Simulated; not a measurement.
Program: an electronic-structure code. Geometries: PBE0-D4/def2-TZVP. ΔE: electronic, gas phase. CCSD(T)/CBS is the MP2 limit (def2-TZVPP, def2-QZVPP) plus CCSD(T) − MP2 in def2-TZVPP, frozen cores. Functionals use def2-TZVPP. For Ga, Se outer-core shells are correlated without core-valence functions, which leaves a few kJ/mol of doubt a bond. Scalar relativity is left out up to krypton. Each species was taken in one conformer, which may not be the lowest.

Reaction (redistribution): `C[CH2][GaH][SeH]` + `[ZnH2]` → `[GaH2][SeH]` + `C[CH2][ZnH]`

```json
{"species": "`C[CH2][GaH][SeH]`", "PBE energy (Eh)": "-4406.12466"}
{"species": "`[ZnH2]`", "PBE energy (Eh)": "-1780.28950"}
{"species": "`[GaH2][SeH]`", "PBE energy (Eh)": "-4327.57319"}
{"species": "`C[CH2][ZnH]`", "PBE energy (Eh)": "-1858.83705"}
```

Q: Work out ΔE.

A: ΔE = (-4327.57319) + (-1858.83705) − (-4406.12466) − (-1780.28950) = 0.00392 Eh = +0.11 eV. CCSD(T)/CBS gives +0.20 eV.

Largest T1 diagnostic among the species: 0.016.

The D4 term adds +0.08 eV with B3LYP and +0.05 eV with PBE0; it sums over pairs of atoms, weighted by their polarisabilities, and B3LYP, whose exchange is more repulsive, gets the larger term.

B3LYP here is the variant with VWN-RPA as its local correlation; programs differ in this.

Wall-clock times of runs on species here (3 to 11 atoms): PBE0-D4/def2-TZVPP single point (4 runs), 0.75 to 4.1 s each; CCSD(T)/def2-TZVPP single point (2 runs), 22 s to 4.4 min each. They ran on 2 to 4 threads of Arm Neoverse V2 (where recorded). Some hosts were shared, and the program was a development build.
